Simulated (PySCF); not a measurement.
AlF₂H₄N, neutral, multiplicity 1. Atoms are numbered in the order given.

```xyz
8

Al    -0.3095     0.4477     0.0000
H     -0.3218     2.0282     0.0000
F     -0.7361    -0.3541     1.4214
F     -0.7361    -0.3541    -1.4214
N      1.6566    -0.1085     0.0000
H      2.3346     0.6587     0.0000
H      1.8313    -0.6871     0.8281
H      1.8313    -0.6871    -0.8281
```
Charge 0, spin multiplicity 1.

Geometry: TPSSh-D3(BJ)/def2-SVP.

All values below come from HF/pcSseg-1 in PySCF.

GIAO shieldings, no solvent; atoms alike by connectivity are averaged. δ = σ(ref) − σ: ¹H against TMS (σ = 31.99 ppm); ¹⁹F against CFCl3 (σ = 238.5 ppm); ¹⁵N against NH3 (σ = 267.3 ppm), references at their B3LYP-D3(BJ)/def2-TZVP geometries, non-relativistic.

Computed chemical shifts:
```
nucleus       atoms  count  δ (ppm)
-------  ----------  -----  -------
¹H               H2      1     3.79
¹H       H6, H7, H8      3     2.86
¹⁹F          F3, F4      2   -153.3
¹⁵N              N5      1     29.7
```
